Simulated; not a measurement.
All-electron atom: the dubnium ion Db7+ in [Rn] 5f12.

Calculated with a radial shooting solver on a logarithmic mesh with Libxc functionals: scalar-relativistic Kohn-Sham, PBEsol, spin-polarised, spherical densities, point nucleus; open shells are filled with parallel spins first (spin-orbit coupling, left out, can overturn this in heavy ions).

Energy parts (hartree):
part                        energy
total                  -39498.8911
kinetic                 50198.9253
electron-nucleus      -103094.2066
Hartree                 13988.1245
exchange-correlation     -591.7342

Orbitals (lengths in bohr, moments of r in powers of bohr; r(max) is where P^2 peaks):
| orbital | occ. | eigenvalue (hartree) | r(max) |
|---|---|---|---|
| 1s up | 1 | -5969.041 | 0.006168 |
| 1s down | 1 | -5969.041 | 0.006168 |
| 2s up | 1 | -1181.046 | 0.03865 |
| 2s down | 1 | -1181.045 | 0.03865 |
| 2p up | 3 | -922.2726 | 0.03477 |
| 2p down | 3 | -922.2717 | 0.03477 |
| 3s up | 1 | -313.0704 | 0.1109 |
| 3s down | 1 | -313.0555 | 0.1109 |
| 3p up | 3 | -243.4045 | 0.1176 |
| 3p down | 3 | -243.3882 | 0.1176 |
| 3d up | 5 | -196.0076 | 0.09690 |
| 3d down | 5 | -195.9944 | 0.09690 |
| 4s up | 1 | -88.52555 | 0.2457 |
| 4s down | 1 | -88.51539 | 0.2457 |
| 4p up | 3 | -65.95527 | 0.2703 |
| 4p down | 3 | -65.94657 | 0.2704 |
| 4d up | 5 | -47.89562 | 0.2728 |
| 4d down | 5 | -47.88581 | 0.2728 |
| 4f up | 7 | -30.23705 | 0.2315 |
| 4f down | 7 | -30.22226 | 0.2315 |
| 5s up | 1 | -24.03286 | 0.4948 |
| 5s down | 1 | -23.99112 | 0.4946 |
| 5p up | 3 | -16.67021 | 0.5600 |
| 5p down | 3 | -16.61905 | 0.5597 |
| 5d up | 5 | -10.29267 | 0.6196 |
| 5d down | 5 | -10.23719 | 0.6193 |
| 5f up | 7 | -4.39689 | 0.7122 |
| 5f down | 5 | -4.34413 | 0.7121 |
| 6s up | 1 | -6.51476 | 1.004 |
| 6s down | 1 | -6.47361 | 1.005 |
| 6p up | 3 | -4.57982 | 1.202 |
| 6p down | 3 | -4.55176 | 1.205 |

The highest occupied level is 5f down at -118.21 eV. Summed over all electrons, <r^2> = 35.21 bohr^2, which gives a Langevin (diamagnetic) susceptibility term of -27.9 x 10^-6 cm^3/mol. For comparison, the ionisation energy in NIST's Atomic Spectra Database is 126 eV (theoretical). In exact Kohn-Sham theory the highest level is minus the ionisation energy, but local and semilocal functionals leave it too shallow, through self-interaction and a potential that decays too fast; potentials with the right tail come closer. The density falls to 0.001 e/bohr^3 at r = 2.72 bohr. Spin moment in Bohr magnetons: 2.

The run behind this took 5.6 s of wall time on one thread (processor not recorded).
